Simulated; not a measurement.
`C#CC#[C][AlH2]` + `N=C[SiH3]` → `[AlH2]/[N]=C\[SiH3]` + `C#CC#C` at 400 K and 1 bar (ligand exchange at the Al–C bond).

Gas-phase electronic energies from the program, PBE0-D4/def2-TZVP geometries. CBS: MP2 limit from def2 TZ/QZ plus the TZ coupled-cluster correction, frozen cores. This one scheme is used for every species. One conformer a species, not always the lowest.

| species | CCSD(T)/CBS energy (Eh) | H − E (kJ/mol) | S (J/(mol·K)) |
| --- | --- | --- | --- |
| `C#CC#[C][AlH2]` | -395.89805 | 140.9 | 351.8 |
| `N=C[SiH3]` | -384.79808 | 168.5 | 311.1 |
| `[AlH2]/[N]=C\[SiH3]` | -627.42847 | 186.7 | 382.3 |
| `C#CC#C` | -153.27209 | 120.7 | 269.0 |

H − E and S are ideal-gas, rigid-rotor, harmonic terms from PBE0-D4/def2-TZVP, for one conformer and one mirror image of each species. 1 Eh = 2625.50 kJ/mol, R = 8.31446 J/(mol·K).

Task: By hand: ΔE, ΔH, ΔS and ΔG.

Result: ΔE = (-627.42847) + (-153.27209) − (-395.89805) − (-384.79808) = -0.00443 Eh = -11.6 kJ/mol. Δ(H − E) = 186.7 + 120.7 − 140.9 − 168.5 = -2.0, so ΔH = -13.6 kJ/mol. ΔS = 382.3 + 269.0 − 351.8 − 311.1 = -11.6 J/(mol·K). ΔG = -13.6 − 400 × (-11.6)/1000 = -9.0 kJ/mol.

Task: By hand: the equilibrium constant, and the temperature at which ΔG would vanish if ΔH and ΔS stayed fixed.

Result: log₁₀ K = −ΔG/(RT ln 10) = 1.2. ΔG = 0 at ΔH/ΔS = 1172 K, though so small a ΔS makes that figure unsure.

TΔS isn't small against ΔH here. A doubt of 5 kJ/mol in ΔE shifts log₁₀ K by 0.7 here. Other conformers and mirror images would add mixing entropy, several J/(mol·K) or more a flexible species. These are equilibria of isolated gas molecules and say nothing of rates. Largest T1 diagnostic: 0.015 (customary marks: 0.02 for closed shells, 0.045 for open ones).

Wall-clock times of runs on species here (6 to 10 atoms): PBE0-D4/def2-TZVP relaxation (4 runs), 6.5 s to 1.7 min each; PBE0-D4/def2-TZVP vibrational analysis (4 runs), 24 s to 3.7 min each. They ran on 2 to 4 threads of various Arm Neoverse processors. The hosts were shared with other jobs. The program was a development build.
